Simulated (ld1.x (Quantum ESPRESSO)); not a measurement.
## Scattering properties, TM potential for Lr

ld1.x (Quantum ESPRESSO) 7.5 input, shortened:

```
&input
   title='Lr', zed=103., rel=1, dft='PZ', iswitch=3,
   config='[Rn] 5f14 6d0 7s1 7p2'
 /
 &inputp
   pseudotype=2, tm=.true., lloc=-1, rcloc=3.45,
   nlcc=.false.
 /
4
7S  1  0   1.00   0.00  2.25  2.25  0.0
7P  2  1   2.00   0.00  3.70  3.70  0.0
6D  3  2   0.00   0.00  3.35  3.35  0.0
5F  4  3  14.00   0.00  0.90  0.90  0.0
 &test
   configts(1)='5f14 6d0 7s1 7p2'
 /
```

The phase is arctan(r·u′/u) with u = r·R(r), unwrapped; energies in Ry, scanned from -3 to 5 Ry. A pole is an energy at which the radial function vanishes at the test radius. The pseudo phase is shifted by a multiple of π to meet the all-electron one at the reference energy, and phase errors are pseudo minus all-electron; the curves can meet again beyond the range given. Levels narrower than the energy grid can be missing from the lists of poles. n/a: not evaluated, since a narrow level or a reset projector energy made the automatic matching unsafe.

**Question.** For each channel, where are the poles, and over which energies does the pseudopotential scatter like the atom?

**Answer.**

| channel | radius (bohr) | reference energy (Ry) | poles, all-electron | poles, pseudo | unbroken range about the reference energy with phases within 0.05 rad | phase error 1 Ry above the reference energy (rad) |
| --- | --- | --- | --- | --- | --- | --- |
| s | 3.99 | -0.58 | -0.14, 3.44 | -0.15, 1.13, 4.08 | below 0.5 | -0.038 |
| p | 3.99 | -0.19 | 0.90, 4.94 | 0.69, 1.98 | n/a | n/a |
| d | 3.99 | -0.33 | -0.14, 2.55 | -0.14, 2.75 | below 0.7 | +0.039 |
| f | 3.99 | -1.20 | -1.20, 1.70, 5.00 | -1.20, 2.03 | below 0.3 | +0.007 |

Phases in the f channel:

```csv
E (Ry),all-electron,pseudo
-3.00,1.432,1.432
-2.76,1.427,1.427
-2.52,1.420,1.421
-2.28,1.413,1.414
-2.04,1.405,1.406
-1.80,1.396,1.396
-1.56,1.385,1.385
-1.32,1.368,1.368
-1.08,-1.779,-1.778
-0.84,-1.803,-1.801
-0.60,-1.830,-1.828
-0.36,-1.869,-1.865
-0.12,-1.927,-1.919
0.12,-2.030,-2.009
0.36,-2.251,-2.187
0.60,-2.908,-2.646
0.84,-3.987,-3.656
1.08,-4.416,-4.263
1.32,-4.582,-4.488
1.56,-4.672,-4.598
1.80,-4.736,-4.665
2.04,-4.792,-4.714
2.28,-4.853,-4.756
2.52,-4.936,-4.795
2.76,-5.090,-4.839
3.00,-5.542,-4.895
3.24,-6.863,-4.981
3.48,-7.453,-5.150
3.72,-7.630,-5.640
3.96,-7.712,-6.853
4.20,-7.762,-7.414
4.44,-7.797,-7.596
4.68,-7.824,-7.683
4.92,-7.847,-7.735
```

Timing: the run behind this took 4.5 s (wall time) on one thread (processor not recorded).
